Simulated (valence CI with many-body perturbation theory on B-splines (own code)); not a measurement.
Values are calculated unless marked as measured or tabulated.
**Sensitivity of CI+MBPT for Gd XXVI**

Level of theory: valence CI with perturbative core correlation (CI+MBPT): three valence electrons over a frozen Dirac-Fock core [Kr], a basis of 6 s, 6 p, 5 d, 5 f, 1 g functions for each j, with the one-electron correlation potential Σ1 (screened to all orders), the two-electron term Σ2, the three-electron term Σ3, Breit, model QED; selected single and double excitations, second order for the rest, scaled by the run's own slope (own B-spline code, finite nucleus).

No measured levels were compared; by estimate terms of the open shell hold to 2 to 4 % of their energy, and close levels can change places. Only levels of the ground parity were solved; by the run's estimate the other parity begins above the list, which can be wrong where configurations are misplaced.

The reference run has the lowest level (4d3/2^3) J=3/2 and an ionisation energy of 852.535 eV. Its largest variational space holds 2543 state functions.

Levels are named by their leading jj configuration (3d3/2^4 stands for four electrons in 3d with j = 3/2), which in mixed levels can hold well under half, so a name can repeat and another be missing. Letters in brackets count levels of one name in rising energy.

Changed runs:
A. scale of Σ1 1 → 0; scale of Σ2 1 → 0; three-electron term on → off; screening of Σ1 on → off
B. Davidson tolerance 2e-05 → 0.001
C. correlating orbitals by l 3 3 3 3 1 → 1 4 1 0 2; natural orbitals for correlation on → off
D. size limit of the variational space 10000 → 100; second order for the rest on → off (bad on purpose)

Excitation energies of the reference run in cm⁻¹, and shifts in cm⁻¹:

```tsv
Level	Reference	A	B	C	D
(4d3/2^2 4d5/2) J=5/2 [a]	44980	-814	0	-275	-244
(4d3/2^2 4d5/2) J=3/2	63371	+4.4	0	+137	+38
(4d3/2^2 4d5/2) J=7/2	65744	+299	0	-93	-87
(4d3/2^2 4d5/2) J=9/2	71434	+1652	0	+66	+5.4
(4d3/2^2 4d5/2) J=1/2	73738	+368	0	+192	-385
(4d3/2^2 4d5/2) J=5/2 [b]	112143	+503	0	+327	+220
(4d3/2 4d5/2^2) J=7/2 [a]	115416	+100	0	-16	+4.3
(4d3/2 4d5/2^2) J=9/2	122443	+319	0	-94	-124
(4d3/2 4d5/2^2) J=3/2 [a]	134641	-756	0	+242	+181
(4d3/2 4d5/2^2) J=1/2	140911	-997	0	+380	-246
(4d3/2 4d5/2^2) J=11/2	146782	+2699	0	+219	-150
(4d3/2 4d5/2^2) J=5/2 [a]	153564	+2885	0	+548	+425
Ionisation energy (eV)	852.535	-4.069	0	-0.070	-0.064
```

No effect on these energies: B.

Run times: 5 timed runs behind this took 26 to 33 s of wall time each (median 31 s), on one thread of Arm Neoverse V2. The hosts were shared with other jobs.
